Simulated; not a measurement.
Basis sets compared for (ClBe-mu-Me)2 (C2H6Be2Cl2). Charge 0, multiplicity 1. Geometry PBE-D4/def2-SVP. The program on 4 threads of Arm Neoverse V1 on a shared host; times are rough, and most runs start from earlier orbitals.

```xyz
12

Be   -0.506    0.364   -0.800
Be    0.804   -0.222    0.577
C     0.015   -1.380   -0.602
C    -0.231    1.277    0.764
Cl   -1.154    1.120   -2.385
Cl    2.457   -0.498    1.411
H     0.122   -2.079    0.262
H    -1.029   -1.565   -0.951
H     0.687   -1.756   -1.399
H     0.317    2.233    0.652
H    -1.315    1.511    0.628
H    -0.166    0.994    1.842
```

Binding counts from free atoms (Be singlet, C triplet, Cl doublet, H doublet) in the same basis, without a counterpoise term.

| level | functions | energy (Eh) | HOMO (eV) | LUMO (eV) | binding per atom (eV) | wall time |
| --- | --- | --- | --- | --- | --- | --- |
| PBE-D4/def2-SVP | 112 | -1028.9624 | -6.98 | -1.81 | 3.74 | 1.3 s |
| PBE0-D4/def2-SVP | 112 | -1029.0712 | -8.35 | -1.03 | 3.71 | 1.7 s |

Question: Estimate the rows for PBE-D4/def2-TZVP (with forces), PBE0-D4/def2-TZVP.

Answer: 
```json
{"level": "PBE-D4/def2-TZVP (with forces)", "functions": "210", "energy (Eh)": "-1029.4021", "HOMO (eV)": "-7.03", "LUMO (eV)": "-1.79", "binding per atom (eV)": "3.72", "wall time": "2.9 s"}
{"level": "PBE0-D4/def2-TZVP", "functions": "210", "energy (Eh)": "-1029.5072", "HOMO (eV)": "-8.36", "LUMO (eV)": "-0.96", "binding per atom (eV)": "3.68", "wall time": "3.7 s"}
```
